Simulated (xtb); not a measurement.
Relaxation of C2H9FSi2 (intended: SMILES C[Si](C)(F)[SiH3]; positions of C3 and Si5 exchanged). Method: GFN2-xTB as run in xtb.

```bash
xtb start.xyz --gfn 2 --chrg 0 --uhf 0 --ohess vtight --cycles 600 --iterations 500
```

```xyz
14

C      1.264661     0.297527    -1.282682
Si     0.093423     0.521223     0.153156
C      0.311069    -1.197791     1.560251
F      0.456436     1.957392     0.958309
Si    -1.661781     0.585897    -0.477831
H      1.025243    -0.648189    -1.810774
H      2.307331     0.257159    -0.905984
H      1.156982     1.150434    -1.983662
H     -2.356963     0.716751     0.376720
H     -1.899305    -0.360090    -1.006515
H     -1.771416     1.438944    -1.178358
H     -0.006686    -2.446487     0.851993
H      1.694465    -1.250091     2.055330
H     -0.613365    -1.022695     2.690021
```

Output:

```
   -------------------------------------------------
          |                Calculation Setup                |
           -------------------------------------------------

          program call               : xtb start.xyz --gfn 2 --chrg 0 --uhf 0 --ohess vtight --cycles 600 --iterations 500
          coordinate file            : start.xyz


molecular fragmentation (1/2 indicates fragments):
11111111111222
# atoms in fragment 1/2:    11     3
 fragment masses (1/2) :      105.24        3.02
CMA distance (Bohr)    :   5.395
constraining FC (au)   :  0.0500

           -------------------------------------------------
          |                 G F N 2 - x T B                 |
           -------------------------------------------------

        Reference                      10.1021/acs.jctc.8b01176
      * Hamiltonian:
        H0-scaling (s, p, d)           1.850000    2.230000    2.230000
        zeta-weighting                 0.500000
      * Dispersion:
        s8                             2.700000
        a1                             0.520000
        a2                             5.000000
        s9                             5.000000
      * Repulsion:
        kExp                           1.500000    1.000000
        rExp                           1.000000
      * Coulomb:
        alpha                          2.000000
        third order                    shell-resolved
        anisotropic                    true
        a3                             3.000000
        a5                             4.000000
        cn-shift                       1.200000
        cn-exp                         4.000000
        max-rad                        5.000000


          ...................................................
          :                      SETUP                      :
          :.................................................:
          :  # basis functions                  41          :
          :  # atomic orbitals                  39          :
          :  # shells                           21          :
          :  # electrons                        32          :
          :  max. iterations                   500          :
          :  Hamiltonian                  GFN2-xTB          :
          :  restarted?                      false          :
          :  GBSA solvation                  false          :
          :  PC potential                    false          :
          :  electronic temp.          300.0000000     K    :
          :  accuracy                    1.0000000          :
          :  -> integral cutoff          0.2500000E+02      :
          :  -> integral neglect         0.1000000E-07      :
          :  -> SCF convergence          0.1000000E-05 Eh   :
          :  -> wf. convergence          0.1000000E-03 e    :
          :  Broyden damping             0.4000000          :
          :  net charge                          0          :
          :  unpaired electrons                  0          :
          ...................................................

 iter      E             dE          RMSdq      gap      omega  full diag
   1    -16.9864325 -0.169864E+02  0.668E+00    3.88       0.0  T
   2    -17.0831442 -0.967117E-01  0.471E+00    4.05       1.0  T
   3    -17.0857415 -0.259729E-02  0.360E+00    3.98       1.0  T
   4    -17.1026463 -0.169048E-01  0.155E+00    4.01       1.0  T
   5    -17.1014185  0.122780E-02  0.109E+00    3.93       1.0  T
   6    -17.1030023 -0.158385E-02  0.481E-01    3.98       1.0  T
   7    -17.1051479 -0.214560E-02  0.230E-01    3.95       1.0  T
   8    -17.1051132  0.346869E-04  0.112E-01    3.95       1.0  T
   9    -17.1051641 -0.508358E-04  0.482E-02    3.95       1.0  T
  10    -17.1051655 -0.147695E-05  0.203E-02    3.95       1.3  T
  11    -17.1051665 -0.982215E-06  0.633E-03    3.95       4.2  T
  12    -17.1051666 -0.686733E-07  0.282E-03    3.95       9.5  T
  13    -17.1051666 -0.789211E-08  0.936E-04    3.95      28.6  T
  14    -17.1051666 -0.153392E-09  0.433E-04    3.95      61.7  T

   *** convergence criteria satisfied after 14 iterations ***

         #    Occupation            Energy/Eh            Energy/eV
      -------------------------------------------------------------
         1        2.0000           -0.8683801             -23.6298
       ...           ...                  ...                  ...
        10        2.0000           -0.4776095             -12.9964
        11        2.0000           -0.4739904             -12.8979
        12        2.0000           -0.4728595             -12.8672
        13        2.0000           -0.4368412             -11.8871
        14        2.0000           -0.4361047             -11.8670
        15        2.0000           -0.4066131             -11.0645
        16        2.0000           -0.3803824             -10.3507 (HOMO)
        17                         -0.2352522              -6.4015 (LUMO)
[...]

 * 13 selected distances

     #   Z          #   Z                                           value/Å
     1   6 C        2  14 Si                                      1.9030564
     2  14 Si       3   6 C                                       1.9030738
     2  14 Si       4   9 F                                       1.6344328
     2  14 Si       5  14 Si                                      2.3116776 (max)
     1   6 C        6   1 H                                       1.0857897 (min)
     1   6 C        7   1 H                                       1.0871754
     1   6 C        8   1 H                                       1.0866273
     5  14 Si       9   1 H                                       1.4663271
     5  14 Si      10   1 H                                       1.4674804
     5  14 Si      11   1 H                                       1.4663457
     3   6 C       12   1 H                                       1.0858132
     3   6 C       13   1 H                                       1.0871959
     3   6 C       14   1 H                                       1.0866358

 * 5 distinct bonds (by element types)

   Z      Z             #   av. dist./Å        max./Å        min./Å
   1 H    6 C           6     1.0865396     1.0871959     1.0857897
   1 H   14 Si          3     1.4667178     1.4674804     1.4663271
   6 C   14 Si          2     1.9030651     1.9030738     1.9030564
   9 F   14 Si          1     1.6344328     1.6344328     1.6344328
  14 Si  14 Si          1     2.3116776     2.3116776     2.3116776

           -------------------------------------------------
          |               Frequency Printout                |
           -------------------------------------------------
 projected vibrational frequencies (cm⁻¹)
eigval :       -0.00    -0.00     0.00     0.00     0.00     0.00
eigval :       -9.26    92.76   101.40   113.61   127.82   176.21
eigval :      208.79   212.34   438.27   438.94   451.17   684.96
eigval :      743.42   743.70   783.50   783.80   800.53   810.30
eigval :      819.42   842.63   847.28  1374.54  1377.48  1480.60
eigval :     1484.57  1484.84  1489.58  2223.20  2231.74  2234.51
Molecule has the following symmetry elements: (sigma)
It seems to be the Cs point group
eigval :     3024.57  3028.98  3034.24  3036.02  3044.00  3045.98
 reduced masses (amu)
   1: 16.00   2: 17.19   3: 20.75   4: 16.06   5: 18.28   6: 20.25   7:  1.40   8:  1.14
   9:  3.06  10: 13.62  11: 14.84  12: 12.09  13: 17.37  14: 16.34  15: 21.80  16:  4.25
  17:  4.46  18: 14.95  19: 16.93  20: 11.36  21:  3.22  22:  2.91  23:  2.92  24:  1.95
  25:  8.24  26:  7.44  27:  7.55  28:  3.07  29:  3.01  30:  1.60  31:  1.59  32:  1.60
  33:  1.59  34:  1.93  35:  2.10  36:  1.54  37:  1.82  38:  1.81  39:  1.70  40:  1.84
  41:  1.54  42:  1.68
 IR intensities (km·mol⁻¹)
   1:  0.28   2:  0.08   3:  0.18   4:  0.53   5:  0.27   6:  0.13   7:  0.04   8:  0.00
   9:  0.13  10:  1.20  11:  1.79  12:  1.98  13: 36.27  14: 22.33  15:  6.00  16: 22.41
  17: 35.33  18: 53.89  19: 67.67  20:  9.48  21:664.01  22: 60.26  23: 36.65  24:111.05
  25:218.73  26:152.97  27:107.81  28: 17.94  29:  8.05  30:  0.46  31:  2.61  32:  0.02
  33:  1.06  34:355.19  35:427.25  36:161.31  37:  5.05  38: 50.49  39: 22.49  40: 18.69
  41:  1.25  42: 42.35
 Raman intensities (Ä⁴*amu⁻¹)
   1:  0.00   2:  0.00   3:  0.00   4:  0.00   5:  0.00   6:  0.00   7:  0.00   8:  0.00
   9:  0.00  10:  0.00  11:  0.00  12:  0.00  13:  0.00  14:  0.00  15:  0.00  16:  0.00
  17:  0.00  18:  0.00  19:  0.00  20:  0.00  21:  0.00  22:  0.00  23:  0.00  24:  0.00
  25:  0.00  26:  0.00  27:  0.00  28:  0.00  29:  0.00  30:  0.00  31:  0.00  32:  0.00
  33:  0.00  34:  0.00  35:  0.00  36:  0.00  37:  0.00  38:  0.00  39:  0.00  40:  0.00
  41:  0.00  42:  0.00
 output can be read by thermo (or use thermo option).
 writing <g98.out> molden fake output.
 recommended (thermochemical) frequency scaling factor: 1.0
           -------------------------------------------------
          |             Thermodynamic Functions             |
           -------------------------------------------------

cs  symmetry found (for desy threshold:  0.10E+00) used in thermo
 inverting freq            1   9.2612217182690486

          ...................................................
          :                      SETUP                      :
          :.................................................:
          :  # frequencies                          36      :
          :  # imaginary freq.                       0      :
          :  linear?                             false      :
          :  only rotor calc.                    false      :
          :  symmetry                               cs      :
          :  rotational number                       1      :
          :  scaling factor                  1.0000000      :
          :  rotor cutoff                   50.0000000 cm⁻¹ :
          :  imag. cutoff                  -20.0000000 cm⁻¹ :
          :.................................................:

    mode    ω/cm⁻¹     T·S(HO)/kcal·mol⁻¹    T·S(FR)/kcal·mol⁻¹   T·S(vib)
   ------------------------------------------------------------------------
       1      9.26    -2.43396 (  0.12%)    -1.55371 ( 99.88%)    -1.55475
       2     92.76    -1.07366 ( 92.21%)    -0.87325 (  7.79%)    -1.05806
       3    101.40    -1.02182 ( 94.42%)    -0.84688 (  5.58%)    -1.01206
       4    113.61    -0.95595 ( 96.38%)    -0.81322 (  3.62%)    -0.95079
       5    127.82    -0.88807 ( 97.71%)    -0.77833 (  2.29%)    -0.88556
       6    176.21    -0.70609 ( 99.36%)    -0.68327 (  0.64%)    -0.70594
       7    208.79    -0.61246 ( 99.67%)    -0.63302 (  0.33%)    -0.61252
       8    212.34    -0.60330 ( 99.69%)    -0.62803 (  0.31%)    -0.60337
   ------------------------------------------------------------------------

   temp. (K)  partition function   enthalpy   heat capacity  entropy
                                   cal/mol     cal/K/mol   cal/K/mol   J/K/mol
 298.15  VIB  0.671E+04             4498.598     25.552     29.539
         ROT  0.251E+06              888.752      2.981     27.686
         INT  0.168E+10             5387.350     28.533     57.225
         TR   0.109E+28             1481.254      4.968     39.937
         TOT                        6868.6044    33.5014    97.1614   406.5233

       T/K    H(0)-H(T)+PV         H(T)/Eh          T*S/Eh         G(T)/Eh
   ------------------------------------------------------------------------
    298.15    0.109458E-01    0.110786E+00    0.461645E-01    0.646218E-01
   ------------------------------------------------------------------------

         :::::::::::::::::::::::::::::::::::::::::::::::::::::
         ::                  THERMODYNAMIC                  ::
         :::::::::::::::::::::::::::::::::::::::::::::::::::::
         :: total free energy         -17.037621975737 Eh   ::
         ::.................................................::
         :: total energy              -17.102243811010 Eh   ::
         :: zero point energy           0.099840530645 Eh   ::
         :: G(RRHO) w/o ZPVE           -0.035218695372 Eh   ::
         :: G(RRHO) contrib.            0.064621835273 Eh   ::
         :::::::::::::::::::::::::::::::::::::::::::::::::::::
imag cut-off (cm-1) :    5.00
 found            1  significant imaginary frequency
 writing imag mode distorted coords to xtbhess.xyz
 for further optimization.

optimized geometry written to: xtbopt.xyz


           -------------------------------------------------
          | TOTAL ENERGY              -17.102243811010 Eh   |
          | TOTAL ENTHALPY            -16.991457462572 Eh   |
          | TOTAL FREE ENERGY         -17.037621975737 Eh   |
          | GRADIENT NORM               0.000055542224 Eh/α |
          | HOMO-LUMO GAP               4.538686336370 eV   |
           -------------------------------------------------
```

Outcome: it is the intended molecule with like atoms exchanged; very flat minimum (lowest mode 9i cm⁻¹; its symmetry is not resolved). Bonds are judged by distance (1.2 times the sum of covalent radii, 1.32 for bridging hydrogen, 1.5 where pieces are held stiffly; atoms across a flat four-ring of two O, N, S or halogen bridges, and doubly bridged s-block atoms, are not joined).
